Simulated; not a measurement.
Input:

Input:
```yaml
crystal:
  periodic: [false, false, false]
  atoms:
    - {symbol: Bi, position_ang: [-1.03861121, 0.00000000, -0.00000000]}
    - {symbol: I, position_ang: [0.81325217, 0.00000000, -2.28329606]}
    - {symbol: I, position_ang: [0.81325217, 0.00000000, 2.28329606]}
basis:
  gaussian:
    orbitals: def2-SVP
total_charge: -1
magnetization: {spin_polarized: false}
correlation: {method: ccsd_t, electrons: outside_noble_gas}
```

**Question.** What final total energy does it print?

**Answer.** -807.30549 Eh (CCSD(T)/def2-SVP). The basis has 78 functions.
